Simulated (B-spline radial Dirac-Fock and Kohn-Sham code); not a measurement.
## Scattering functions of Ca¹⁶⁺

System: the Ca¹⁶⁺ ion in the configuration 1s2 2s2.

Calculated with a radial finite-basis atomic code, using Dirac-Fock densities. f₀ is the Fourier transform of the spherical electron density, S the Waller-Hartree incoherent function, and s = sin θ/λ. The electron scattering factor follows from the Mott-Bethe formula f_e = 0.023934 Å⁻¹·(Z − f₀)/s².

```
s (Å⁻¹)     f₀      S  f_e (Å)
      0  4.000  0.000        –
   0.08  3.988  0.024   59.881
    0.1  3.981  0.038   38.340
   0.12  3.973  0.054   26.639
   0.15  3.957  0.084   17.065
   0.19  3.932  0.134   10.653
   0.23  3.901  0.193    7.284
   0.29  3.845  0.299    4.598
   0.35  3.778  0.422    3.169
   0.43  3.673  0.606    2.113
   0.53  3.522  0.854    1.404
   0.66  3.303  1.181    0.917
   0.81  3.034  1.527    0.619
      1  2.696  1.879    0.414
   1.23  2.331  2.172    0.280
   1.52  1.972  2.395    0.187
   1.87  1.685  2.577    0.125
    2.3  1.479  2.780    0.084
   2.84  1.317  3.028    0.055
    3.5  1.144  3.299    0.037
   4.31  0.928  3.556    0.025
    5.3  0.690  3.760    0.016
   6.53  0.464  3.892    0.011
```

f₀ starts at the number of electrons, 4, and has fallen to half at s ≈ 1.50 Å⁻¹. The sum of ⟨r²⟩ over the electrons is 0.2588 bohr². For an ion f_e diverges as s goes to zero, because of the net charge.
